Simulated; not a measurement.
Start from `[F][Zn][CH2]S` and change one atom or group to get `[F][Zn][CH2][SeH]`.

PBE0-D4/def2-TZVP geometries, multiplicity 1. Each molecule was computed in one conformer, which needn't be the lowest.

Scalar relativity is left out up to krypton.

| property | `[F][Zn][CH2]S` |
| --- | --- |
| HOMO energy (B3LYP/def2-TZVPP) / eV | -6.62 |
| HOMO–LUMO gap (ωB97M-V/def2-TZVPP) / eV | 9.56 |
| HOMO–LUMO gap (PBE/def2-TZVPP) / eV | 3.81 |
| HOMO–LUMO gap (B3LYP/def2-TZVPP) / eV | 5.29 |
| LUMO energy (B3LYP/def2-TZVPP) / eV | -1.33 |
| ideal-gas entropy at 298 K and 1 bar (rigid rotor, harmonic PBE0-D4/def2-TZVP) / J/(mol·K) | 334 |

(1) What does the change do to each property? (Best estimate.)

Results:

(1) Computed: 
| property | `[F][Zn][CH2][SeH]` | shift |
| --- | --- | --- |
| HOMO energy (B3LYP/def2-TZVPP) / eV | -6.55 | 0.07 |
| HOMO–LUMO gap (ωB97M-V/def2-TZVPP) / eV | 9.57 | 0.01 |
| HOMO–LUMO gap (PBE/def2-TZVPP) / eV | 3.76 | -0.05 |
| HOMO–LUMO gap (B3LYP/def2-TZVPP) / eV | 5.24 | -0.05 |
| LUMO energy (B3LYP/def2-TZVPP) / eV | -1.32 | 0.01 |
| ideal-gas entropy at 298 K and 1 bar (rigid rotor, harmonic PBE0-D4/def2-TZVP) / J/(mol·K) | 347 | 13 |

B3LYP here is the variant with VWN-RPA as its local correlation; programs differ in this.

Spin–orbit coupling is left out; it splits and shifts lone-pair levels of the heavy atoms by tenths of an eV.

Positive LUMOs are unbound, so they and the gaps depend on the basis.

Wall times of runs on species here (7 atoms): PBE0-D4/def2-TZVPP single point (2 runs), 2.7 to 3.1 s each; B97M-V/def2-TZVPP single point (2 runs), 6 to 8 s each; wB97M-V/def2-TZVPP single point (2 runs), 9.5 to 11 s each; PBE0-D4/def2-TZVP relaxation (2 runs), 19 to 33 s each; PBE0-D4/def2-TZVP vibrational analysis (2 runs), 78 s to 2.5 min each. They ran on 4 threads (processor not recorded). The program was a development build.
